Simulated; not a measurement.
`C[S][Ge][Cl]` + `COCC=N` → `C[O][Ge][S]C` + `N=CCCl`  (formal exchange of groups at a Ge–Cl bond)

Gas-phase electronic energies from the program, PBE0-D4/def2-TZVP geometries. CBS: MP2 limit from def2 TZ/QZ plus the TZ coupled-cluster correction, frozen cores. DFT in def2-TZVPP. For Ge outer-core shells are correlated without core-valence functions, which leaves a few kJ/mol of doubt a bond. Scalar relativity is left out up to krypton. Each species was taken in one conformer, which may not be the lowest.

| level | ΔE (kcal/mol) |
| --- | --- |
| r2SCAN-D4 | 6.9 |
| ωB97M-V | 7.0 |
| PBE | 7.1 |
| PBE0 | 7.8 |
| CCSD/def2-TZVPP | 6.4 |
| CCSD(T)/def2-TZVPP | 5.9 |
| MP2/def2-QZVPP | 4.9 |
| SCS-MP2/def2-QZVPP | 5.3 |

Q: What does CCSD(T)/CBS give? (Best estimate.)

A: the program gave: +6.1 kcal/mol. The listed levels differ from it by 0.8, 0.9, 1.0, 1.7, 0.3, -0.2, -1.2, -0.8 kcal/mol.

Largest T1 diagnostic among the species: 0.015.

In def2-TZVPP, CCSD(T) changes the Hartree–Fock value by −3.7 kcal/mol (the triples alone add −0.5 kcal/mol) and MP2 changes it by −4.8 kcal/mol. From PBE to PBE0 (25 % exact exchange), in def2-TZVPP and without D4, ΔE moves by +0.7 kcal/mol.

CCSD(T)/CBS has its own doubt, a few kJ/mol and more with outer-core shells, so smaller differences from it don't rank the levels.

Wall times of runs on species here (7 to 12 atoms): PBE0-D4/def2-TZVPP single point (4 runs), 2.4 to 3.9 s each; PBE0-D4/def2-TZVP vibrational analysis (3 runs), 96 s to 2.6 min each. They ran on 2 to 4 threads of Arm Neoverse V1 or Intel Xeon Platinum 8581C (where recorded). Some hosts were shared with other jobs. The program was a development build.
